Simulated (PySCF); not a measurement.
Part of a log for `[SiH3]P[SiH2]C1CCC1`: ground state, then the species with a core hole.

The calculation used delta-SCF UKS SCAN, pcX-2 on the ionised atom, pcseg-1 elsewhere, spin-free X2C (PySCF). The program numbers atoms from 0. The cycles run on a coarse integration grid; for E(ground) and E(ion) the exchange–correlation energy is redone on a finer one, so they differ from the last cycle, and only they enter the binding energy.

Atom n of the output is atom n + 1 of `[SiH3:1][PH:2][SiH2:3][CH:4]1[CH2:5][CH2:6][CH2:7]1`.

```
ground state, core basis on atom 1 (P), 217 functions
  cycle   1  E = -1082.44806047  |g| = 3.40e-01
  cycle   2  E = -1082.44768965  |g| = 4.99e-02
  cycle   3  E = -1082.44678303  |g| = 7.32e-02
  cycle   4  E = -1082.44860416  |g| = 4.57e-03
  cycle   5  E = -1082.44861173  |g| = 2.08e-03
  cycle   6  E = -1082.44861122  |g| = 3.96e-04
  E(ground) = -1082.51337079 Eh
hole in P 1s of atom 1
  cycle   1  E = -1002.29889678  |g| = 4.72e+00
  cycle   2  E = -1000.05355072  |g| = 2.72e+00
  cycle   3  E = -988.18780877  |g| = 3.31e+00
  cycle   4  E = -1003.35001723  |g| = 4.48e-01
  cycle   5  E = -1003.36170741  |g| = 4.38e-01
  cycle   6  E = -1003.46893777  |g| = 4.18e-02
  cycle   7  E = -1003.46968733  |g| = 1.92e-02
  cycle   8  E = -1003.46983741  |g| = 1.02e-02
  cycle   9  E = -1003.46989026  |g| = 2.71e-03
  cycle  10  E = -1003.46989589  |g| = 8.23e-04
  cycle  11  E = -1003.46989721  |g| = 2.54e-04
  E(ion) = -1003.53471115 Eh   <S^2> = 0.7520   hole on atom = 1.000
```

What is the P 1s binding energy of atom 1?

(-1003.534711 − (-1082.513371)) Eh × 27.2114 eV/Eh = 2149.12 eV, for the three-coordinate phosphorus.

```
ground state, core basis on atom 4 (C), 206 functions
  cycle   1  E = -1082.33712206  |g| = 5.78e-02
  cycle   2  E = -1082.33706430  |g| = 2.21e-02
  cycle   3  E = -1082.33705832  |g| = 2.28e-02
  cycle   4  E = -1082.33718629  |g| = 1.31e-03
  cycle   5  E = -1082.33718826  |g| = 3.92e-04
  E(ground) = -1082.43154226 Eh
hole in C 1s of atom 4
  cycle   1  E = -1071.08547541  |g| = 1.51e+00
  cycle   2  E = -1069.67320172  |g| = 2.16e+00
  cycle   3  E = -1071.56544773  |g| = 4.22e-01
  cycle   4  E = -1071.62688979  |g| = 2.35e-01
  cycle   5  E = -1071.66031287  |g| = 8.40e-02
  cycle   6  E = -1071.66403251  |g| = 1.24e-02
  cycle   7  E = -1071.66411747  |g| = 7.78e-03
  cycle   8  E = -1071.66416424  |g| = 2.69e-03
  cycle   9  E = -1071.66417076  |g| = 1.34e-03
  cycle  10  E = -1071.66417218  |g| = 6.25e-04
  cycle  11  E = -1071.66417301  |g| = 2.50e-04
  E(ion) = -1071.75746772 Eh   <S^2> = 0.7703   hole on atom = 1.000
```

What is the C 1s binding energy of atom 4?

(-1071.757468 − (-1082.431542)) Eh × 27.2114 eV/Eh = 290.46 eV, for the four-membered-ring carbon.

The ground state is recomputed for each atom, because the flexible core basis sits on the ionised atom alone; energies of different blocks can't be mixed. The structure is a single PBE0-D3(BJ)/def2-SVP conformer in the gas phase; no vibrational or solvent corrections.

The values belong to the conformer `[SiH3:1][PH:2][SiH2:3][CH:4]1[CH2:5][CH2:6][CH2:7]1`: Si1–P2–Si3–C4 -75°, P2–Si3–C4–C5 72°.
Labels such as C1 count atoms from 1, the log's own numbers from 0.

Time and hardware: the PySCF run behind this (20 atoms in its input) took 9.5 min of wall time on one thread of Intel Xeon at 2.5 GHz, with a peak memory of 0.82 GiB. The host was shared with other jobs, which can slow a run.
